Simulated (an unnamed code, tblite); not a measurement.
Cost and result up the ladder for [3.6]paracyclophane (C21H26) (47 atoms). The state is a singlet with charge 0. Geometry: PBE-D4/def2-SVP.

The unnamed code on 2 threads of AMD EPYC 7R13 on a shared host and a share (18 GiB) of an NVIDIA H100 80GB HBM3; xTB runs through tblite. Times are rough, summed over both states, and most runs start from the orbitals of an earlier one. PBE0-D4/def2-TZVP serves as the yardstick here, not as an exact answer. The other state is a triplet.

The xTB rows come from tblite. Single mean-field runs in def2-TZVP are fitted with def2-universal-jkfit.

xTB has no spin-polarisation term.

| level | functions | wall time | vertical triplet (eV) | difference from PBE0-D4/def2-TZVP (eV) |
| --- | --- | --- | --- | --- |
| GFN2-xTB | 110 | – | 4.20 | 0.33 |
| GFN1-xTB | 136 | – | 4.16 | 0.29 |
| PBE-D4/def2-TZVP (with forces) | 807 | 23 s | 3.84 | -0.03 |
| PBE0-D4/def2-TZVP | 807 | 26 s | 3.87 | 0.00 |
